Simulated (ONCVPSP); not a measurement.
polonium: ONCV pseudisation with PBE, scalar-relativistic reference atom.

```
Element                 : polonium (Po)
Generator               : ONCVPSP 4.0.1
Type                    : optimised norm-conserving Vanderbilt (ONCV)
Functional              : PBE
Relativity              : scalar-relativistic
Frozen core             : [Kr] 4d10 4f14
Valence charge          : 24
Reference configuration : 5s2 5p6 5d10 6s2 6p4
Partial waves           : 5s+6s: rc 1.30 bohr, ncon 3, nbas 6, qcut 8.4 1/bohr, 2 projectors; 5p+6p: rc 1.65 bohr, ncon 4, nbas 8, qcut 10.4 1/bohr, 2 projectors; 5d: rc 1.90 bohr, ncon 4, nbas 8, qcut 7.2 1/bohr, 2 projectors, debl 3.3 Ha; f scattering state at 0.11 Ha: rc 1.90 bohr, ncon 3, nbas 7, qcut 6.8 1/bohr, 3 projectors, debl 1.7 Ha
Local potential         : polynomial inside 0.85 bohr (lpopt 5, dvloc0 0 Ha)
Core correction         : polynomial model core, fcfact 0.15
```

Poles of the logarithmic derivatives, all-electron (AE) and pseudo (PS). Narrow ghost or core levels that the grid stepped over were put in at their known energies. s: poles at -5.6 (AE) and -5.6, -1.0 (PS) Ha. p: poles at -3.7 (AE) and -3.7 (PS) Ha. d: poles at -0.9 (AE) and -0.9 (PS) Ha. f: poles at -6.4, 2.2 (AE) and 2.2 (PS) Ha. Test radii: s 1.32, p 1.68, d 1.93, f 1.93 bohr.

- Cutoffs needed: 30 Ha and 36 Ha (the cutoffs (Ha) at which the residual kinetic energy of the hardest occupied pseudo-wave falls to 1 and 0.1 mHa per electron)
- Ghost test: ghosts flagged at negative energy: s at -26.2 eV; GHOST(+) flagged for p at 225.8 eV, d at 262.5 eV; a true bound ghost makes a file unfit for plane-wave use
- Largest excitation error: -30 meV (all-electron minus pseudo) for 5s2 5p6 5d10 6s2 6p1, out of 4 test configurations
- rms error of d²Exc/dni dnj: 5.22 mHa without and 1.07 mHa with the model core

The ONCVPSP run behind this took 5.6 s on one thread (processor not recorded).
